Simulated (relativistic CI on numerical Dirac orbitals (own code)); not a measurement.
One change at a time: Hs LIII

Base calculation: Dirac-Coulomb-Breit CI, separate exchange-only KLI orbitals for each configuration, a model potential for QED, unscaled Slater integrals.

Configurations in the expansion (outside the closed core [Ar] 3d10): 4s2 4p6 4d10 4f10, 4s2 4p6 4d9 4f11, 4s2 4p6 4d8 4f12, 4s2 4p6 4d10 4f9 5s, 4s2 4p5 4d10 4f11, 4s2 4p6 4d10 4f8 5s2, 4s2 4p6 4d10 4f9 5p, 4s2 4p6 4d10 4f8 5s 5p, 4s2 4p6 4d9 4f10 5s, 4s2 4p4 4d10 4f12, 4s 4p6 4d10 4f11, 4s2 4p5 4d9 4f12, 4p6 4d10 4f12, 4s 4p6 4d9 4f12, 4p6 4d10 4f11 5s, 4p6 4d10 4f11 5p, 4p6 4d10 4f10 5s2. Levels of other configurations are missing.

Variants: (1) configuration mixing switched off; (2) Breit term removed. Shifts of the energy above 4s2 4p6 4d10 4f10 5I_8, in cm⁻¹, for the lowest level and the first level of each name with at least 55 % of one term (blank where a level changes its place among those of its configuration and J or its character, or is not in the variant):

```json
{"Level": "4s2 4p6 4d10 4f10 5I_8", "Base": "0", "Δ(1)": "0", "Δ(2)": "0"}
{"Level": "4s2 4p6 4d10 4f10 5I_7", "Base": "243744", "Δ(1)": "-168", "Δ(2)": "+4843"}
{"Level": "4s2 4p6 4d10 4f10 3L_9", "Base": "318201", "Δ(1)": "-1505", "Δ(2)": "+11511"}
{"Level": "4s2 4p6 4d10 4f10 3M_10", "Base": "349708", "Δ(1)": "-2514", "Δ(2)": "+14992"}
{"Level": "4s2 4p6 4d10 4f10 5I_6", "Base": "513783", "Δ(1)": "+1057", "Δ(2)": "+9816"}
{"Level": "4s2 4p6 4d10 4f10 3M_9", "Base": "591551", "Δ(1)": "-2137", "Δ(2)": "+19476"}
```

At this charge energies of transitions that change n are usually good to better than 1 %, and those within a shell (Δn = 0) to a few per cent.

Ionisation energy from the two ground configurations alone: base 2985.96 eV.

LS names give the leading component of a level, which can be under half, so a name can repeat, a term be missing and a line seem to break the LS rules.

Cost: 3 timed runs behind this needed 24 to 26 s of wall time each, on one thread (processor not recorded).
